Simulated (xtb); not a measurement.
HFSi, charge -1, doublet, at a GFN2-xTB geometry (a state made from the parent by changing its charge; the spin is typed, not shown lowest); xtb with GFN2-xTB with ALPB(water).

Starting point, a job that works:

The xtb input:
```
$ xtb mol.xyz --gfn 2 --chrg -1 --uhf 1 --alpb water --json

# file mol.xyz
3

Si    -0.27983490    -0.36846220     0.50524387
H     -0.94901606    -1.24964024    -0.61977469
F      0.54074497     0.71201233    -0.71707105
```

It converges to -7.18291 Eh.

Edit:
```diff
-$ xtb mol.xyz --gfn 2 --chrg -1 --uhf 1 --alpb water --json
+$ xtb mol.xyz --gfn 2 --chrg -1 --uhf 1 --alpb chccl3 --json
```

What happens when this is run?

The solvent name is misspelt. The program stops before any SCF cycle: `-1- solv_model_loadInternalParam: solvent: 'chccl3' is not parametrized`.

Edit:
```diff
-$ xtb mol.xyz --gfn 2 --chrg -1 --uhf 1 --alpb water --json
+$ xtb mol.xyz --gfn 2 --chrg -1 --uhf 1 --json
 # file mol.xyz
-3
+2
```

Predict the outcome of the edited job.

The first line of the XYZ file counts one atom too few, so the F atom is dropped and the job computes SiH⁻. The command also lacks `--alpb water`, so it runs in the gas phase. The run ends without an error, but with the wrong result: -2.18673 Eh against -7.18291 Eh for the correct input (5.00 Eh, mostly from the missing F atom). Signs: gap 0.00 eV in place of 2.02 eV; gradient norm 0.062 Eh/bohr in place of 0.049 Eh/bohr.

Edit:
```diff
-$ xtb mol.xyz --gfn 2 --chrg -1 --uhf 1 --alpb water --json
+$ xtb mol.xyz --gfn 2 --chrg -1 --uhf 1 --alpb water --charge=0 --json
```

Predict the outcome of the edited job.

An option is misspelt. The program ignores the option; the run is otherwise unchanged.

Edit:
```diff
-$ xtb mol.xyz --gfn 2 --chrg -1 --uhf 1 --alpb water --json
+$ xtb mol.xyz --gfn 2 --chrg 0 --uhf 1 --alpb water --json
```

Predict the outcome of the edited job.

The charge was typed as 0. Neutral HFSi has an even number of electrons, which does not fit `--uhf 1`, and the job computes the closed-shell neutral molecule, with no unpaired electron. The run ends without an error, but with the wrong result: -6.96135 Eh against -7.18291 Eh for the correct input (139.0 kcal/mol). Signs: gap 2.53 eV in place of 2.02 eV; gradient norm 0.050 Eh/bohr in place of 0.049 Eh/bohr.
